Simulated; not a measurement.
Abridged output of a molecular run:

```
Functional definition: HF
1555 factors; integrals over basis functions are off by at most 7.3e-4 eV
mean field evaluation 1: about -31059.0564 eV, gradient 4.8e1 eV
mean field evaluation 2: about -31059.3462 eV, gradient 4.8e1 eV
mean field evaluation 4: about -31064.4651 eV, gradient 4.4e0 eV
mean field evaluation 8: about -31064.5470 eV, gradient 6.1e-1 eV
mean field evaluation 16: about -31064.5483 eV, gradient 1.2e-6 eV
mean field -31064.54832313 eV, -1141.6010945678 hartree, gradient 1.2e-6 eV, S^2 0.000000; 0 other end points of the search recorded, 0 dependent functions left out
13 core orbitals not correlated: weight in the atoms' cores, before any rotation towards them, 1.000 or more for the frozen orbitals, at most 0.000 for the correlated occupied ones
reference -31064.54832313 eV, -1141.6010945678 hartree; 21, 21 occupied and 213, 213 virtual orbitals, 1555 factors
second order -34.41169931 eV of doubles, -0.00000000 eV of singles
cycle   1  -34.02523888 eV  change    3.9e-1 eV  update   1.7e-1
cycle   2  -34.88292880 eV  change   -8.6e-1 eV  update   7.4e-2
cycle   3  -35.14768561 eV  change   -2.6e-1 eV  update   3.2e-2
cycle   4  -35.14811241 eV  change   -4.3e-4 eV  update   9.9e-3
cycle   5  -35.13566725 eV  change    1.2e-2 eV  update   3.6e-3
cycle   6  -35.13725844 eV  change   -1.6e-3 eV  update   1.3e-3
cycle   7  -35.13835440 eV  change   -1.1e-3 eV  update   4.6e-4
cycle   8  -35.13823111 eV  change    1.2e-4 eV  update   1.9e-4
cycle   9  -35.13827039 eV  change   -3.9e-5 eV  update   7.5e-5
cycle  10  -35.13834315 eV  change   -7.3e-5 eV  update   2.6e-5
cycle  11  -35.13828875 eV  change    5.4e-5 eV  update   1.4e-5
cycle  12  -35.13827697 eV  change    1.2e-5 eV  update   5.0e-6
perturbative correction -1.68643303 eV, -0.0619752706 hartree
Total energy: -31101.37303312 eV, -1142.9543776995 hartree
```

Its atoms:

Cartesian coordinates in Å:
```
C 0.342 1.821 -1.268
C 0.135 0.846 -0.573
Zr -0.243 -0.879 0.667
F -1.825 -0.580 1.636
Cl 1.552 -1.147 2.125
Cl -0.485 -2.739 -0.710
H 0.524 2.678 -1.878
```

**Question.** Which basis set was used?
A. def2-TZVPP
B. def2-QZVPP
C. def2-TZVPPD
D. cc-pV(Q+d)Z

**Answer.** A. It gives 247 functions.

**Question.** Write the keys of the input that set method, charge and spin (a neutral closed shell needs none for the last two).

**Answer.** 
```yaml
correlation: {method: ccsd_t}
```

Wall-clock time of a run on this molecule (7 atoms): CCSD(T)/def2-TZVPP single point, 4.9 min. It ran on 4 threads of Arm Neoverse V1. The host was shared, and the program was a development build.
